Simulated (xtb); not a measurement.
BeCl, charge +2, quartet, geometry from GFN2-xTB of the parent state (such geometries of metal compounds can be far from the true shape) (a state made from the parent by changing its charge; the spin is typed, not shown lowest).

The xtb input:
```
$ xtb mol.xyz --gfn 0 --chrg 2 --uhf 3 --json

# file mol.xyz
2

Be    -0.00000000    -0.00000000    -1.34550453
Cl     0.00000000     0.00000000     0.31658930
```

Task: What does this run give for the total energy, partial charges in atom order?

Result: 
- total energy: -0.7476 Eh
- partial charges in atom order: Be1 1.19, Cl2 0.81
